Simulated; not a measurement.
Trial structure: Ga3O2, start arrangement: trapezoid, atoms in the order Ga-O-O-Ga-Ga.

```xyz
5

Ga    -1.8236    -0.6346     0.0000
O     -0.9118     0.9519     0.0000
O      0.0000    -0.6346     0.0000
Ga     0.9118     0.9519     0.0000
Ga     1.8236    -0.6346     0.0000
```
Charge 0, spin multiplicity 2.

The numbers are results of PBE-D3(BJ)/def2-TZVP, unrestricted, not measurements.

After 11 energy evaluations the energy has fallen by 168.4 kcal/mol and the atoms rearrange to a network that is planar, 5 bonds (1 Ga with 1 neighbour, 2 Ga with 2 neighbours, 1 O with 2 neighbours, 1 O with 3 neighbours). Against the start: No longer counted as bonds: Ga4–Ga5 (1.83 → 3.64 Å). The end point (C2v): minimum.

Final geometry:
```xyz
5

Ga    -1.4608    -0.6226     0.0000
O     -1.4790     1.2311     0.0000
O      0.5790    -0.4806    -0.0001
Ga     0.3471     1.5513     0.0000
Ga     2.0137    -1.6793     0.0000
```

At the end point <S²> = 0.75. The multiplicity was held at 2; other spin states were not compared, and one may lie lower. Bonds are judged by distance (1.2 times the sum of covalent radii, 1.32 for bridging hydrogen, 1.5 where pieces are held stiffly; atoms across a flat four-ring of two O, N, S or halogen bridges, and doubly bridged s-block atoms, are not joined).
